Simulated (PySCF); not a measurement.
```xyz
10

Si    -1.6635    -0.4700     0.1465
Si     0.6214    -0.0692     0.4588
C      1.4437     1.2759    -0.4101
Si     2.2656     0.1633    -1.4551
H     -2.4599     0.5968     0.8133
H     -1.9577    -0.4547    -1.3109
H     -2.0636    -1.7849     0.7186
H      1.0791    -0.4670     1.8220
H      1.4098     2.3477    -0.2909
H      1.3251    -1.1380    -0.4922
```

Charge 0, multiplicity 1.

### Question
Give the Mulliken and meta-Löwdin atomic charges from ωB97X-D3(BJ)/def2-TZVP // PBE0-D3(BJ)/def2-TZVP run with PySCF.

### Answer

| atom | Mulliken (e) | meta-Löwdin (e) |
|---|---|---|
| Si1 | 0.08 | 0.24 |
| Si2 | 0.18 | 0.50 |
| C3 | -0.42 | -0.72 |
| Si4 | 0.09 | 0.29 |
| H5 | -0.02 | -0.08 |
| H6 | -0.02 | -0.08 |
| H7 | -0.02 | -0.09 |
| H8 | -0.03 | -0.11 |
| H9 | 0.15 | 0.15 |
| H10 | 0.02 | -0.08 |
